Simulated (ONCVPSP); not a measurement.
# Plane-wave convergence, ONCV potential for scandium (Sc)

scandium, optimised norm-conserving Vanderbilt (ONCV), made with ONCVPSP 4.0.1 (PBEsol, scalar-relativistic). Core [Ar], reference 3d2 4s1. Waves: 4s: rc 3.00 bohr, ncon 4, nbas 8, qcut 2.2 1/bohr, 1 projector; p scattering state at 0.11 Ha: rc 2.80 bohr, ncon 5, nbas 8, qcut 2.8 1/bohr, 2 projectors, debl 1.4 Ha; 3d: rc 1.60 bohr, ncon 4, nbas 9, qcut 7.7 1/bohr, 2 projectors, debl 0.8 Ha. Local part: polynomial inside 1.30 bohr (lpopt 1, dvloc0 0 Ha). Core correction: Teter function, fcfact 3, rcfact 1.35.

Task: For each optimised wave give the share of its norm inside rc, the residual kinetic energy above qcut (Ha) and the cutoffs (Ha) for errors of 10, 1, 0.1 and 0.01 mHa per electron.

Result:

```tsv
wave	norm inside rc	residual KE	10 mHa	1 mHa	0.1 mHa	0.01 mHa
4s	0.287	3.6e-04	1.0	2.0	5.0	16.6
p projector 1	0.283	4.8e-03	1.2	18.4	24.0	26.9
p projector 2	0.183	1.2e-01	8.1	27.0	32.7	36.5
3d	0.404	1.7e-04	20.9	25.9	38.6	159.1
d projector 2	0.191	3.2e-04	22.2	27.4	38.1	84.6
```

The occupied waves need 26 Ha and 39 Ha for 1 and 0.1 mHa. Note: ghosts flagged at negative energy: s at -48.1 eV, p at -16.8 eV; no localised positive-energy state flagged. A true bound ghost makes a file unfit for plane-wave use. 1 of 4 tests not solved or not reliable.

Time and hardware: the ONCVPSP run behind this needed 3.5 s of wall time on one thread (processor not recorded).
